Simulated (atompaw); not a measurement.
## How hard is this polonium PAW (atompaw) potential?

- Element: Po
- Generator: atompaw 4.2.0.5
- Type: PAW
- Functional: PBEsol
- Relativity: scalar-relativistic
- Frozen core: [Kr] 4d10 4f14
- Valence charge: 24
- Reference configuration: 5s2 5p6 5d10 6s2 6p4
- Partial waves: 5s (bound): rc 1.15 bohr; 6s (bound): rc 2.10 bohr; 5p (bound): rc 1.20 bohr; 6p (bound): rc 1.50 bohr; 5d (bound): rc 2.10 bohr; 5d channel at 0.6 Ry: rc 2.10 bohr
- Local potential: troulliermartins scheme with l = 3 at 0 Ry, radius 1.45 bohr
- Core correction: smooth core density matched at 2.10 bohr
- Augmentation charge: sinc compensation charge, radius 1.70 bohr; PAW radius 2.10 bohr; waves and projectors: modrrkj vanderbiltortho

The pseudo-atom Hamiltonian at the reference potential is diagonalised in spherical Bessel functions j_l(qr) that vanish at 20 bohr, with q² up to the cutoff. All-electron valence levels (Ry): 5s -12.6355, 6s -1.2474, 5p -7.8015, 6p -0.4152, 5d -2.4405.

How do the lowest levels (Ry) of each channel move with the cutoff, and are there ghosts?

```tsv
cutoff (Ry)	s #1	s #2	s #3	p #1	p #2	p #3	d #1	f #1	f #2	Σ f·Δε (mRy)
8	-10.5054	-0.8994	-0.0213	-3.0751	-0.0777	0.0546	-1.6395	0.1115	0.2339	42674.5
18	-12.4441	-1.2423	-0.0425	-6.4481	-0.3287	0.0304	-2.4337	0.1115	0.2338	8927.8
30	-12.6294	-1.2467	-0.0429	-7.7063	-0.4124	0.0262	-2.4396	0.1115	0.2337	605.1
50	-12.6346	-1.2474	-0.0429	-7.7999	-0.4151	0.0261	-2.4404	0.1115	0.2337	12.8
70	-12.6354	-1.2474	-0.0429	-7.8008	-0.4152	0.0261	-2.4405	0.1115	0.2337	4.4
110	-12.6355	-1.2474	-0.0429	-7.8014	-0.4152	0.0261	-2.4405	0.1115	0.2337	0.5
400	-12.6355	-1.2475	-0.0429	-7.8015	-0.4152	0.0261	-2.4405	0.1115	0.2337	0.0
```

Result: no extra level below or beside the all-electron valence levels (s, p, d, f tested); 10 mRy is reached at 60 Ry and 1 mRy at 90 Ry.

The atompaw run behind this took 6.6 s of wall time on one thread (processor not recorded).
